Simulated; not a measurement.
Reactions of CH$_{7}$ClOSi$_{2}$, SMILES `O[SiH2]C([SiH3])Cl`.

Program: an electronic-structure code. Geometries: PBE0-D4/def2-TZVP. ΔE: electronic, gas phase. CCSD(T)/CBS is the MP2 limit (def2-TZVPP, def2-QZVPP) plus CCSD(T) − MP2 in def2-TZVPP, frozen cores. This one scheme is used for every species. For As outer-core shells are correlated without core-valence functions, which leaves a few kJ/mol of doubt a bond. Scalar relativity is left out up to krypton. One conformer a species, not always the lowest.

```
                                                                       reaction  CCSD(T)/CBS(def2) (kJ/mol)
  `O[SiH2]C([SiH3])Cl` + `O=C1C[SiH]1O` → `O=C1C[SiH]1[SiH2]O` + `OC([SiH3])Cl`                         177
  `O[SiH2]C([SiH3])Cl` + `FC1O[SiH2]O1` → `[SiH3]C1O[SiH2]O1` + `O[SiH2]C(F)Cl`                           ?
                                `O[SiH2]C([SiH3])Cl` + H₂ → `O[SiH2]CCl` + SiH₄                           ?
                                    `O[SiH2]C([SiH3])Cl` → `C[Si](O)([SiH3])Cl`                           ?
`O[SiH2]C([SiH3])Cl` + `C=C(C)[SiH2]F` → `C=C(C)[SiH2][SiH3]` + `O[SiH2]C(F)Cl`                         231
                                     `O[SiH2]C([SiH3])Cl` → `O[SiH]([SiH3])CCl`                           6
                                     `O[SiH2]C([SiH3])Cl` → `C[SiH](Cl)[SiH2]O`                        -159
                          `O[SiH2]C([SiH3])Cl` + H₂O → `OC([SiH3])Cl` + silanol                          99
                `O[SiH2]C([SiH3])Cl` + `BOC=C` → `BOC(=C)[SiH3]` + `O[SiH2]CCl`                           9
              `O[SiH2]C([SiH3])Cl` + `O[AsH2]` → `[SiH3]O[AsH2]` + `O[SiH2]CCl`                         -91
```

(1) Fill in the missing values. (Estimate.)

Largest T1 diagnostic: 0.017, for `O=C1C[SiH]1[SiH2]O`.

Results:

(1) The program gave: `O[SiH2]C([SiH3])Cl` + `FC1O[SiH2]O1` → `[SiH3]C1O[SiH2]O1` + `O[SiH2]C(F)Cl`: +102.6 kJ/mol; `O[SiH2]C([SiH3])Cl` + H₂ → `O[SiH2]CCl` + SiH₄: -19.3 kJ/mol; `O[SiH2]C([SiH3])Cl` → `C[Si](O)([SiH3])Cl`: -182.3 kJ/mol.

Wall-clock times of runs on species here (2 to 15 atoms): CCSD(T)/def2-QZVPP single point (3 runs), 0.15 to 12 s each on 2 threads; MP2/def2-QZVPP single point (18 runs), 4.3 to 43 s each on 2 to 4 threads; PBE0-D4/def2-TZVP relaxation (21 runs), 0.15 s to 1.7 min each on 2 to 4 threads; PBE0-D4/def2-TZVP vibrational analysis (13 runs), 0.15 s to 4.9 min each on 2 to 4 threads. They ran on various AMD EPYC, Arm Neoverse and Intel Xeon processors (where recorded). Some hosts were shared, so the times are rough. The program was a development build.
